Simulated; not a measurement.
Basis-set extrapolation for CH6AlClOSi (PBE0-D4/def2-TZVP geometry, frozen core). Multiplicity 1, RHF reference.

```csv
,def2-TZVPP,def2-QZVPP
HF,-1106.647920,-1106.681953
MP2 correlation,-0.794253,-0.859635
CCSD(T) correlation,-0.892736,not run
```

Energies in hartree. Use E(X) = E(∞) + A·exp(−7.88·√X) for Hartree–Fock and E(X) = E(∞) + B·X^(−2.97) for correlation, with X = 3 and 4, and add CCSD(T) minus MP2 of the smaller set to the MP2 limit.

Q: What is the CCSD(T) energy at the basis-set limit?

A: HF limit: -1106.681953 + (-0.034033) × 0.13774 = -1106.68664. MP2 limit: -0.859635 + (-0.065382) × 0.74074 = -0.90807. Higher-order term: -0.892736 − (-0.794253) = -0.09848. Total: -1107.69319 hartree, 400.5 kJ/mol below CCSD(T)/def2-TZVPP.

Wall-clock time of a run on this molecule: PBE0-D4/def2-TZVP vibrational analysis, 3.3 min. It ran on 4 threads of Arm Neoverse V2. Shared host; development build.
